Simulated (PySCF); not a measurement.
C2H8O2Si.
Atom-mapped SMILES: `[CH3:1][O:2][SiH2:3][O:4][CH3:5]` (hydrogens: H6, H7, H8 on C1; H9, H10 on Si3; H11, H12, H13 on C5)

All values: B3LYP/def2-SVPD (PySCF, non-relativistic), on one gas-phase PBE0-D3(BJ)/def2-SVP geometry that isn't relaxed in the solvent. The solvent is an IEF-PCM continuum (cavity from Bondi-type radii × 1.2). Specific hydrogen bonds and non-electrostatic terms are outside this model.

Gas phase at B3LYP/def2-SVPD: HOMO -7.91 eV, LUMO 0.27 eV, dipole 1.82 D.

Problem. What does the continuum do to the energy, the frontier levels and the dipole at B3LYP/def2-SVPD in chloroform and tetrahydrofuran?

Solution. 
```tsv
solvent	ε	E(solvent) − E(gas) (kJ/mol)	polarisation term (kJ/mol)	distortion of the solute (kJ/mol)	HOMO (eV)	LUMO (eV)	dipole (D)
chloroform	4.711	-9.03	-10.11	1.08	-7.89	0.37	2.24
tetrahydrofuran	7.426	-10.48	-11.98	1.50	-7.89	0.37	2.32
```

The polarisation term is half the interaction of the solute with the surface charges that it induces; the rest is the cost of distorting the solute's density. The sum is the electrostatic part of solvation alone. From chloroform to tetrahydrofuran the lowering changes by a factor 1.16, Onsager's factor (ε − 1)/(2ε + 1) by 1.14 and ε itself by 1.6.

Problem. Which radius a makes the point-dipole formula ΔE = −[(ε − 1)/(2ε + 1)]·μ²/a³ give the value in tetrahydrofuran, with the gas-phase dipole?

Solution. μ = 0.716 au and |ΔE| = 0.00399 Eh give a = 1.98 Å; the farthest nucleus lies 3.29 Å from the centroid of the nuclei, so such a sphere wouldn't even hold the nuclei. The formula assumes a rigid point dipole at the centre of a sphere.

Problem. How does the static polarisability (B3LYP/def2-SVPD, frozen core, with the continuum's full static response) change?

Solution. 
```tsv
medium	isotropic (au)	principal values (au)	⟨r²⟩ of the electrons (bohr²)
gas	60.2	53.8, 60.4, 66.6	670.3
chloroform	71.7	66.2, 72.4, 76.6	669.7
tetrahydrofuran	73.7	68.6, 74.5, 78.1	669.6
```

The isotropic value in tetrahydrofuran is 1.22 times the gas-phase one; no cavity-field correction is applied. ⟨r²⟩ is taken about the centre of nuclear charge.

On one thread of an x86-64 server (shared host), this took 15 s wall. This is the whole response run at B3LYP/def2-SVPD in tetrahydrofuran, SCF included.

Shape of the structure used: `[CH3:1][O:2][SiH2:3][O:4][CH3:5]`: C1–O2–Si3–O4 137°, O2–Si3–O4–C5 -60°.
